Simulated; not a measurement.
`COCC=S` + H₂Se → `COC[SeH]` + `C=S`  (substitution at a C–C bond)

Gas-phase electronic energies from the program, PBE0-D4/def2-TZVP geometries. CCSD(T)/CBS is the MP2 limit (def2-TZVPP, def2-QZVPP) plus CCSD(T) − MP2 in def2-TZVPP, frozen cores. This one scheme is used for every species. DFT in def2-TZVPP. For Se outer-core shells are correlated without core-valence functions, which leaves a few kJ/mol of doubt a bond. Scalar relativity is left out up to krypton. Each species was taken in one conformer, which may not be the lowest.

Q: Is it downhill or uphill in electronic energy at CCSD(T)/CBS, and by how much? (Best estimate.)

A: Computed: Uphill: ΔE = +0.21 eV.

Q: What do these levels give: PBE-D4, r2SCAN-D4, PBE0-D4, ωB97M-V, HF/def2-TZVPP, MP2/def2-TZVPP, SCS-MP2/def2-TZVPP, CCSD/def2-TZVPP, HF/def2-QZVPP, SCS-MP2/def2-QZVPP, HF/CBS(def2), CCSD/CBS(def2)? (Best estimate.)

A: Computed: PBE-D4 0.20, r2SCAN-D4 0.24, PBE0-D4 0.24, ωB97M-V 0.25, HF/def2-TZVPP 0.31, MP2/def2-TZVPP 0.21, SCS-MP2/def2-TZVPP 0.20, CCSD/def2-TZVPP 0.23, HF/def2-QZVPP 0.31, SCS-MP2/def2-QZVPP 0.20, HF/CBS(def2) 0.31, CCSD/CBS(def2) 0.23 eV.

Largest T1 diagnostic among the species: 0.016.

From PBE to PBE0 (25 % exact exchange), in def2-TZVPP and without D4, ΔE moves by +0.05 eV. In def2-TZVPP, CCSD(T) changes the Hartree–Fock value by −0.10 eV (the triples alone add −0.02 eV) and MP2 changes it by −0.10 eV.

Wall-clock times of runs on species here (3 to 11 atoms): PBE0-D4/def2-TZVPP single point (4 runs), 0.56 to 3.6 s each; CCSD(T)/def2-TZVPP single point (4 runs), 1.4 s to 3.3 min each. They ran on 2 to 4 threads of various AMD EPYC and Arm Neoverse processors (where recorded). Some hosts were shared, so the times are rough. The program was a development build.
